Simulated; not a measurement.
CH$_{5}$BOSi, 9 atoms. Total charge 0; spin multiplicity 1. The bonds changed during the relaxation, so this is another structure than the one it started from. All runs use 2 threads of an Intel Xeon 6975P-C on a shared host. Correlated methods freeze the cores.

Q: Give the basis size and wall time and peak host memory of each of these runs. RKS ωB97M-V/def2-SVP energy; RKS PBE0-D4/def2-QZVPP energy; RHF-MP2/def2-QZVPP energy; RKS BLYP-D4/def2-TZVPP energy; RHF-CCSD(T)/def2-TZVPP energy; RKS PBE0-D4/def2-TZVP relaxation (13 steps); RHF-CCSD(T)/def2-SVP energy; RKS PBE0-D4/def2-TZVP frequencies; RKS PBE0-D4/def2-SVP energy; RKS B97M-V/def2-TZVPP energy; RKS SPW92 (LDA)/def2-TZVPP energy; RKS ωB97M-V/def2-QZVPP energy. (Estimate.)

A: the program gave: Other jobs shared the machine, so times are rough.

| level | job | functions | wall time | peak host memory (GiB) |
| --- | --- | --- | --- | --- |
| RKS PBE0-D4/def2-SVP | energy | 85 | 1 s | 0.38 |
| RKS SPW92 (LDA)/def2-TZVPP | energy | 205 | 1.7 s | 0.24 |
| RKS BLYP-D4/def2-TZVPP | energy | 205 | 2.4 s | 0.23 |
| RKS ωB97M-V/def2-SVP | energy | 85 | 3.1 s | 0.38 |
| RHF-CCSD(T)/def2-SVP | energy | 85 | 3.4 s | 0.38 |
| RKS PBE0-D4/def2-QZVPP | energy | 391 | 8 s | 1.1 |
| RKS B97M-V/def2-TZVPP | energy | 205 | 8.5 s | 0.3 |
| RKS ωB97M-V/def2-QZVPP | energy | 391 | 19 s | 1.2 |
| RHF-MP2/def2-QZVPP | energy | 391 | 23 s | 1.9 |
| RHF-CCSD(T)/def2-TZVPP | energy | 205 | 40 s | 2.9 |
| RKS PBE0-D4/def2-TZVP | relaxation (13 steps) | 160 | 44 s | 0.35 |
| RKS PBE0-D4/def2-TZVP | frequencies | 160 | 120 s | 0.4 |
